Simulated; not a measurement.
Species: Os@Si12, charge 0, multiplicity 1, gas phase. Level: B3LYP-D3(BJ)/def2-TZVP // r2SCAN-D4/def2-SVP. B3LYP has the VWN-RPA correlation part, as in Gaussian. The multiplicity was assumed; other spin states weren't computed. def2 core potentials replace the inner electrons of Os. The geometry has D6h symmetry (within 0.05 Å) and had no frequency check at the DFT level, so a distortion to lower symmetry isn't ruled out. 1 Ha = 27.2114 eV.

```
state (all at the geometry of the parent)  total energy (Ha)
-----------------------------------------  -----------------
parent, N electrons                              -3565.14903
N − 1 electrons                                  -3564.90588
N + 1 electrons                                  -3565.21904
```

**Question.** Work out the vertical ionisation energy, the vertical electron affinity, and from them the chemical potential μ = −(IE + EA)/2, the hardness η = IE − EA and the electrophilicity μ²/(2η).

**Answer.** IE = E(N − 1) − E(N) = 0.24315 Ha = 6.62 eV. EA = E(N) − E(N + 1) = 0.07001 Ha = 1.91 eV. Both are measured against an electron at rest far away. Fundamental gap IE − EA = 4.71 eV. The basis has no diffuse functions, which puts the anion too high, so the affinity is too small and the gap too large. μ = −(6.62 + 1.91)/2 = -4.26 eV. η = 4.71 eV. μ²/(2η) = 1.93 eV.
